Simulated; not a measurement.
Reaction (hydrogenolysis of a C–C bond): `CCB(C)O` + H₂ → `CB(C)O` + CH₄

Program: an electronic-structure code. Geometries: PBE0-D4/def2-TZVP. ΔE: electronic, gas phase. CCSD(T)/CBS adds triple-zeta CCSD(T) − MP2 to the extrapolated MP2 energy (def2 sets, frozen cores). This one scheme is used for every species. DFT in def2-TZVPP. B3LYP here is the variant with VWN-RPA as its local correlation; programs differ in this. HSE06 is defined as in plane-wave codes. Each species was taken in one conformer, which may not be the lowest.

```json
{"level": "LDA (SPW92)", "ΔE (kJ/mol)": "-69.6", "difference from CCSD(T)/CBS": "5.7"}
{"level": "PBE-D4", "ΔE (kJ/mol)": "-74.6", "difference from CCSD(T)/CBS": "0.7"}
{"level": "revPBE-D4", "ΔE (kJ/mol)": "-69.4", "difference from CCSD(T)/CBS": "5.9"}
{"level": "BLYP-D4", "ΔE (kJ/mol)": "-77.1", "difference from CCSD(T)/CBS": "-1.8"}
{"level": "r2SCAN-D4", "ΔE (kJ/mol)": "-77.6", "difference from CCSD(T)/CBS": "-2.3"}
{"level": "B97M-V", "ΔE (kJ/mol)": "-84.5", "difference from CCSD(T)/CBS": "-9.2"}
{"level": "PBE0-D4", "ΔE (kJ/mol)": "-76.8", "difference from CCSD(T)/CBS": "-1.5"}
{"level": "r2SCANh-D4", "ΔE (kJ/mol)": "-78.1", "difference from CCSD(T)/CBS": "-2.8"}
{"level": "r2SCAN0-D4", "ΔE (kJ/mol)": "-78.8", "difference from CCSD(T)/CBS": "-3.5"}
{"level": "HSE06-D4", "ΔE (kJ/mol)": "-77.1", "difference from CCSD(T)/CBS": "-1.8"}
{"level": "BHLYP-D4", "ΔE (kJ/mol)": "-83.0", "difference from CCSD(T)/CBS": "-7.7"}
{"level": "CAM-B3LYP-D4", "ΔE (kJ/mol)": "-80.8", "difference from CCSD(T)/CBS": "-5.5"}
{"level": "ωB97X-V", "ΔE (kJ/mol)": "-76.4", "difference from CCSD(T)/CBS": "-1.1"}
{"level": "ωB97M-V", "ΔE (kJ/mol)": "-77.0", "difference from CCSD(T)/CBS": "-1.7"}
{"level": "B2PLYP", "ΔE (kJ/mol)": "-83.3", "difference from CCSD(T)/CBS": "-8.0"}
{"level": "PBE-QIDH", "ΔE (kJ/mol)": "-78.1", "difference from CCSD(T)/CBS": "-2.8"}
{"level": "PBE", "ΔE (kJ/mol)": "-79.9", "difference from CCSD(T)/CBS": "-4.6"}
{"level": "revPBE", "ΔE (kJ/mol)": "-84.3", "difference from CCSD(T)/CBS": "-9.0"}
{"level": "BLYP", "ΔE (kJ/mol)": "-88.4", "difference from CCSD(T)/CBS": "-13.1"}
{"level": "r2SCAN", "ΔE (kJ/mol)": "-79.2", "difference from CCSD(T)/CBS": "-3.9"}
{"level": "PBE0", "ΔE (kJ/mol)": "-81.4", "difference from CCSD(T)/CBS": "-6.1"}
{"level": "B3LYP", "ΔE (kJ/mol)": "-88.1", "difference from CCSD(T)/CBS": "-12.8"}
{"level": "r2SCANh", "ΔE (kJ/mol)": "-79.8", "difference from CCSD(T)/CBS": "-4.5"}
{"level": "HSE06", "ΔE (kJ/mol)": "-81.4", "difference from CCSD(T)/CBS": "-6.1"}
{"level": "BHLYP", "ΔE (kJ/mol)": "-89.1", "difference from CCSD(T)/CBS": "-13.8"}
{"level": "CAM-B3LYP", "ΔE (kJ/mol)": "-85.5", "difference from CCSD(T)/CBS": "-10.2"}
{"level": "LC-ωPBE", "ΔE (kJ/mol)": "-80.9", "difference from CCSD(T)/CBS": "-5.6"}
{"level": "RPA@PBE/def2-TZVPP", "ΔE (kJ/mol)": "-73.3", "difference from CCSD(T)/CBS": "2.0"}
{"level": "HF/def2-SVP", "ΔE (kJ/mol)": "-96.1", "difference from CCSD(T)/CBS": "-20.8"}
{"level": "MP2/def2-SVP", "ΔE (kJ/mol)": "-74.6", "difference from CCSD(T)/CBS": "0.7"}
{"level": "CCSD/def2-SVP", "ΔE (kJ/mol)": "-79.6", "difference from CCSD(T)/CBS": "-4.3"}
{"level": "CCSD(T)/def2-SVP", "ΔE (kJ/mol)": "-76.5", "difference from CCSD(T)/CBS": "-1.2"}
{"level": "HF/def2-TZVPP", "ΔE (kJ/mol)": "-95.8", "difference from CCSD(T)/CBS": "-20.5"}
{"level": "SCS-MP2/def2-TZVPP", "ΔE (kJ/mol)": "-77.0", "difference from CCSD(T)/CBS": "-1.7"}
{"level": "CCSD/def2-TZVPP", "ΔE (kJ/mol)": "-79.9", "difference from CCSD(T)/CBS": "-4.6"}
{"level": "CCSD(T)/def2-TZVPP", "ΔE (kJ/mol)": "-76.2", "difference from CCSD(T)/CBS": "-0.9"}
{"level": "HF/def2-QZVPP", "ΔE (kJ/mol)": "-95.6", "difference from CCSD(T)/CBS": "-20.3"}
{"level": "MP2/def2-QZVPP", "ΔE (kJ/mol)": "-73.3", "difference from CCSD(T)/CBS": "2.0"}
{"level": "HF/CBS(def2)", "ΔE (kJ/mol)": "-95.6", "difference from CCSD(T)/CBS": "-20.3"}
{"level": "MP2/CBS(def2)", "ΔE (kJ/mol)": "-72.9", "difference from CCSD(T)/CBS": "2.4"}
{"level": "CCSD(T)/CBS", "ΔE (kJ/mol)": "-75.3", "difference from CCSD(T)/CBS": "0"}
```

Largest T1 diagnostic among the species: 0.011.

The D4 term adds +8.4 kJ/mol with B3LYP and +4.6 kJ/mol with PBE0; it sums over pairs of atoms, weighted by their polarisabilities, and B3LYP, whose exchange is more repulsive, gets the larger term. Leaving LDA and LC-ωPBE aside and taking each functional with its dispersion term where it has one, the values spread over 15.1 kJ/mol, from B97M-V to revPBE-D4. LDA lies +10.3 kJ/mol from PBE without D4. In def2-TZVPP, CCSD(T) changes the Hartree–Fock value by +19.6 kJ/mol (the triples alone add +3.7 kJ/mol) and MP2 changes it by +22.0 kJ/mol.

CCSD(T)/CBS has its own doubt, a few kJ/mol and more with outer-core shells, so smaller differences from it don't rank the levels.

Wall times of runs on species here (2 to 14 atoms): revPBE-D4/def2-TZVPP single point (4 runs), 0.1 to 4.1 s each on 2 to 4 threads; BHLYP-D4/def2-TZVPP single point (4 runs), 0.1 to 3.4 s each on 2 to 4 threads; CCSD(T)/def2-QZVPP single point (2 runs), 0.15 to 4.8 s each on 2 threads; r2SCANh-D4/def2-TZVPP single point (4 runs), 0.2 to 4.9 s each on 2 to 4 threads; wB97M-V/def2-TZVPP single point (4 runs), 0.15 to 14 s each on 2 to 4 threads; PBE0-D4/def2-TZVP vibrational analysis (4 runs), 0.15 s to 3.3 min each on 2 to 4 threads. The processor was Arm Neoverse V2 (where recorded). Some hosts were shared, and the program was a development build.
